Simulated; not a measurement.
Born–Oppenheimer molecular dynamics of AlF3H5N (10 atoms, charge 0, multiplicity 1). It starts at the highest image of a converged band. Of that band: A vibrational analysis at the climbing image gives one clearly imaginary mode, 585i cm⁻¹, and a faint second one (12i cm⁻¹) that may be numerical noise or a soft torsion: probably a first-order saddle point.

Theory: RKS r2SCAN-D4/def2-SVP.

```yaml
ensemble: NVE (velocity Verlet)
time_step: 0.5 fs
steps_asked: 200
starting_velocities_drawn_for: 300 K
seed: 9275
```

Frames 5 fs apart, positions in Å, forces in eV/Å.

Velocities at 10.0 fs (Å/ps):

```
Al -2.65 2.43 -3.40
H 2.05 -23.11 0.67
F 3.49 -0.75 2.92
F 3.46 -1.22 0.78
H 4.34 2.48 -7.47
N -3.95 1.14 -4.73
H -5.89 -27.34 14.14
F -1.17 -0.67 3.56
H 3.52 1.94 5.38
H 12.83 15.03 7.22
```

```xyz
10
Properties=species:S:1:pos:R:3:forces:R:3 time_fs=10.0 energy_less_start_eV=0.090 T=214
Al -0.584 -0.576 0.649 -0.19 -0.18 -0.79
H 1.312 -1.164 0.914 -0.24 -0.10 0.07
F -0.996 -2.161 0.280 0.18 0.58 0.13
F -0.898 0.048 2.156 0.18 0.00 -0.17
H 0.778 0.751 -0.823 -0.05 0.10 -0.11
N -0.642 0.647 -0.780 0.05 0.20 1.24
H 1.555 -0.596 0.404 -0.27 0.10 0.08
F 1.775 0.702 -0.589 0.59 0.12 -0.05
H -0.996 0.443 -1.701 -0.28 -0.35 -0.37
H -0.928 1.611 -0.549 0.02 -0.45 -0.02
10
Properties=species:S:1:pos:R:3:forces:R:3 time_fs=15.0 energy_less_start_eV=0.082 T=221
Al -0.598 -0.564 0.629 -0.17 -0.02 -0.47
H 1.286 -1.308 0.940 -0.15 0.22 -0.16
F -0.978 -2.161 0.295 0.09 0.48 0.04
F -0.880 0.042 2.159 0.21 -0.06 -0.41
H 0.804 0.767 -0.864 0.10 -0.09 0.11
N -0.660 0.656 -0.790 0.08 -1.23 0.01
H 1.506 -0.704 0.468 -0.17 -0.14 0.21
F 1.773 0.700 -0.572 0.36 0.13 -0.07
H -1.023 0.421 -1.732 0.06 0.23 0.81
H -0.865 1.610 -0.535 -0.40 0.48 -0.08
10
Properties=species:S:1:pos:R:3:forces:R:3 time_fs=20.0 energy_less_start_eV=0.054 T=248
Al -0.614 -0.553 0.605 -0.18 0.21 0.14
H 1.215 -1.431 0.955 -0.27 -0.27 0.19
F -0.958 -2.156 0.311 -0.07 0.17 -0.09
F -0.858 0.035 2.156 0.20 -0.10 -0.59
H 0.846 0.765 -0.884 -0.12 -0.08 0.08
N -0.677 0.651 -0.792 0.28 0.47 1.43
H 1.429 -0.814 0.557 0.23 0.40 -0.20
F 1.775 0.699 -0.555 0.52 0.07 0.04
H -1.073 0.421 -1.680 -0.50 -0.17 -0.77
H -0.872 1.640 -0.552 -0.09 -0.70 -0.24
10
Properties=species:S:1:pos:R:3:forces:R:3 time_fs=25.0 energy_less_start_eV=0.062 T=241
Al -0.631 -0.540 0.582 -0.02 0.08 0.85
H 1.103 -1.553 0.972 0.15 0.52 -0.26
F -0.939 -2.148 0.326 -0.29 -0.16 -0.24
F -0.835 0.027 2.146 0.12 -0.03 -0.55
H 0.865 0.746 -0.886 0.00 0.00 0.08
N -0.691 0.645 -0.782 -0.59 -0.79 -1.29
H 1.382 -0.893 0.641 0.04 -0.31 0.20
F 1.783 0.699 -0.538 0.25 -0.03 0.05
H -1.181 0.410 -1.673 0.50 0.00 0.81
H -0.917 1.606 -0.598 -0.17 0.72 0.36
10
Properties=species:S:1:pos:R:3:forces:R:3 time_fs=30.0 energy_less_start_eV=0.100 T=204
Al -0.649 -0.526 0.566 0.19 -0.21 1.09
H 1.000 -1.618 0.961 0.13 -0.01 -0.01
F -0.924 -2.142 0.338 -0.44 -0.33 -0.34
F -0.809 0.019 2.129 0.01 0.14 -0.19
H 0.885 0.727 -0.871 0.06 0.09 -0.01
N -0.713 0.637 -0.783 -0.16 1.29 0.27
H 1.369 -0.982 0.742 0.20 0.20 -0.04
F 1.795 0.698 -0.521 0.07 -0.09 0.07
H -1.236 0.376 -1.594 -0.34 -0.36 -0.90
H -0.978 1.623 -0.590 0.28 -0.73 0.05
10
Properties=species:S:1:pos:R:3:forces:R:3 time_fs=35.0 energy_less_start_eV=0.149 T=156
Al -0.664 -0.514 0.559 0.40 -0.61 0.63
H 0.944 -1.661 0.941 0.21 -0.13 0.02
F -0.915 -2.140 0.345 -0.50 -0.29 -0.38
F -0.784 0.012 2.110 -0.09 0.40 0.44
H 0.910 0.728 -0.858 -0.05 0.10 -0.09
N -0.741 0.638 -0.789 -0.42 -0.93 -1.16
H 1.386 -1.047 0.838 0.16 0.28 -0.07
F 1.808 0.697 -0.502 0.04 -0.09 0.11
H -1.296 0.302 -1.601 0.53 0.51 0.49
H -1.005 1.577 -0.555 -0.27 0.76 0.01
10
Properties=species:S:1:pos:R:3:forces:R:3 time_fs=40.0 energy_less_start_eV=0.170 T=136
Al -0.677 -0.508 0.558 0.51 -0.85 -0.08
H 0.955 -1.703 0.919 0.55 0.37 0.03
F -0.911 -2.141 0.348 -0.46 -0.16 -0.37
F -0.760 0.011 2.097 -0.13 0.61 0.96
H 0.933 0.753 -0.861 0.11 0.04 0.03
N -0.773 0.636 -0.805 0.21 0.74 0.65
H 1.421 -1.076 0.926 -0.27 -0.24 -0.09
F 1.821 0.694 -0.482 -0.29 -0.04 -0.01
H -1.298 0.302 -1.593 -0.32 0.08 -0.73
H -1.060 1.593 -0.540 0.08 -0.55 -0.41
10
Properties=species:S:1:pos:R:3:forces:R:3 time_fs=45.0 energy_less_start_eV=0.138 T=167
Al -0.684 -0.509 0.557 0.38 -0.75 -0.48
H 1.044 -1.727 0.905 -0.07 -0.29 0.00
F -0.914 -2.145 0.346 -0.33 -0.02 -0.31
F -0.737 0.017 2.095 -0.08 0.59 0.90
H 0.967 0.789 -0.863 -0.13 0.00 -0.01
N -0.804 0.637 -0.819 -0.20 -0.46 -0.58
H 1.444 -1.093 0.994 0.23 0.41 -0.05
F 1.831 0.691 -0.462 -0.16 -0.03 0.04
H -1.316 0.348 -1.667 0.41 0.08 0.38
H -1.119 1.570 -0.592 -0.06 0.46 0.10
10
Properties=species:S:1:pos:R:3:forces:R:3 time_fs=50.0 energy_less_start_eV=0.128 T=177
Al -0.689 -0.516 0.551 0.26 -0.22 -0.27
H 1.157 -1.755 0.900 0.01 0.10 0.05
F -0.921 -2.149 0.340 -0.21 -0.01 -0.26
F -0.715 0.030 2.104 -0.03 0.34 0.22
H 0.984 0.824 -0.859 0.03 -0.07 0.14
N -0.837 0.637 -0.837 -0.01 0.45 0.28
H 1.482 -1.077 1.040 0.02 0.01 -0.10
F 1.839 0.688 -0.442 -0.42 0.03 -0.09
H -1.276 0.395 -1.721 0.09 -0.35 -0.11
H -1.171 1.589 -0.635 0.26 -0.29 0.14
10
Properties=species:S:1:pos:R:3:forces:R:3 time_fs=55.0 energy_less_start_eV=0.142 T=162
Al -0.691 -0.525 0.543 0.17 0.38 0.16
H 1.272 -1.766 0.906 0.01 0.43 0.12
F -0.930 -2.153 0.331 -0.10 -0.04 -0.22
F -0.694 0.047 2.116 0.00 0.01 -0.58
H 0.994 0.844 -0.831 -0.15 -0.06 0.03
N -0.869 0.640 -0.851 0.43 -0.38 0.53
H 1.523 -1.050 1.066 -0.09 -0.35 -0.16
F 1.841 0.684 -0.422 -0.27 0.03 -0.01
H -1.210 0.375 -1.775 0.03 -0.08 0.13
H -1.182 1.586 -0.644 -0.02 0.05 0.00
10
Properties=species:S:1:pos:R:3:forces:R:3 time_fs=60.0 energy_less_start_eV=0.186 T=121
Al -0.691 -0.531 0.537 0.09 0.65 0.53
H 1.365 -1.744 0.925 -0.29 -0.43 -0.06
F -0.941 -2.157 0.319 0.00 0.05 -0.16
F -0.673 0.065 2.121 -0.01 -0.22 -1.06
H 0.979 0.849 -0.791 0.02 -0.07 0.07
N -0.895 0.637 -0.856 0.68 -0.86 0.51
H 1.568 -1.037 1.068 0.15 0.47 0.03
F 1.840 0.682 -0.403 -0.47 0.07 -0.09
H -1.135 0.333 -1.807 -0.04 0.27 0.44
H -1.194 1.586 -0.656 -0.13 0.09 -0.20
10
Properties=species:S:1:pos:R:3:forces:R:3 time_fs=65.0 energy_less_start_eV=0.183 T=124
Al -0.691 -0.532 0.535 0.03 0.39 0.68
H 1.415 -1.734 0.948 -0.12 0.18 0.07
F -0.952 -2.161 0.305 0.09 0.26 -0.08
F -0.652 0.080 2.112 -0.04 -0.28 -1.06
H 0.959 0.841 -0.739 -0.04 0.01 -0.05
N -0.908 0.623 -0.849 0.63 0.22 1.15
H 1.623 -1.003 1.060 -0.07 -0.19 -0.09
F 1.834 0.680 -0.385 -0.40 0.06 -0.04
H -1.084 0.329 -1.793 -0.21 -0.19 -0.53
H -1.228 1.590 -0.711 0.11 -0.45 -0.05
```

Of the whole run (100 fs, mean temperature of the second half 156 K): The conserved energy stayed within 0.073 meV per atom of its start (net change 0.015 meV per atom), so the integration is sound. The temperature averaged 0.52 of the 300 K drawn at the start: a run that starts near a minimum puts about half its kinetic energy into the potential. A run of 0.1 ps of so small a system gives no equilibrium averages. The orbitals stay closed-shell, which can raise the energy where a bond breaks towards radicals; this wasn't checked here.

Run time: 4.3 min on 2 threads of Intel(R) Xeon(R) 6975P-C (Granite Rapids) (shared host), peak memory 0.18 GiB.
